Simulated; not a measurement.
Computed with an electronic-structure code on PBE0-D4/def2-TZVP structures; ΔE is electronic, products minus reactants. CCSD(T)/CBS adds triple-zeta CCSD(T) − MP2 to the extrapolated MP2 energy (def2 sets, frozen cores). This one scheme is used for every species. DFT in def2-TZVPP.

`C[Si](F)(F)[SiH3]` + `[SiH]Cl` → `F[SiH](F)[SiH3]` + `C[Si]Cl`  (redistribution)

```json
{"species": "`C[Si](F)(F)[SiH3]`", "PBE energy (Eh)": "-820.10207"}
{"species": "`[SiH]Cl`", "PBE energy (Eh)": "-749.96527"}
{"species": "`F[SiH](F)[SiH3]`", "PBE energy (Eh)": "-780.80885"}
{"species": "`C[Si]Cl`", "PBE energy (Eh)": "-789.25788"}
```

Q: Work out ΔE.

A: ΔE = (-780.80885) + (-789.25788) − (-820.10207) − (-749.96527) = 0.00061 Eh = +1.6 kJ/mol. CCSD(T)/CBS gives +3.1 kJ/mol.

Q: What do rigid-rotor, harmonic-oscillator terms from PBE0-D4/def2-TZVP frequencies (298.15 K, 1 bar) make of the CCSD(T)/CBS value? (An estimate is asked.)

A: the program gave: ΔZPE = +2.2 kJ/mol, ΔH = +4.5 kJ/mol, ΔS = 8 J/(mol·K), ΔG = +2.0 kJ/mol.

Largest T1 diagnostic among the species: 0.013.

Leaving LDA and LC-ωPBE aside and taking each functional with its dispersion term where it has one, the values, not all of them listed here, spread over 5.1 kJ/mol, from B2PLYP to B97M-V. At CCSD(T), def2-SVP lies +3.2 kJ/mol from the extrapolated value and def2-TZVPP +1.7 kJ/mol.

Wall times of runs on species here (3 to 11 atoms): LC-wPBE/def2-TZVPP single point, 2.2 s on 2 threads; PBE0-D4/def2-TZVP vibrational analysis (4 runs), 11 s to 2.3 min each on 2 to 4 threads. The processor was Arm Neoverse V1 (where recorded). Some hosts were shared, so the times are rough. The program was a development build.
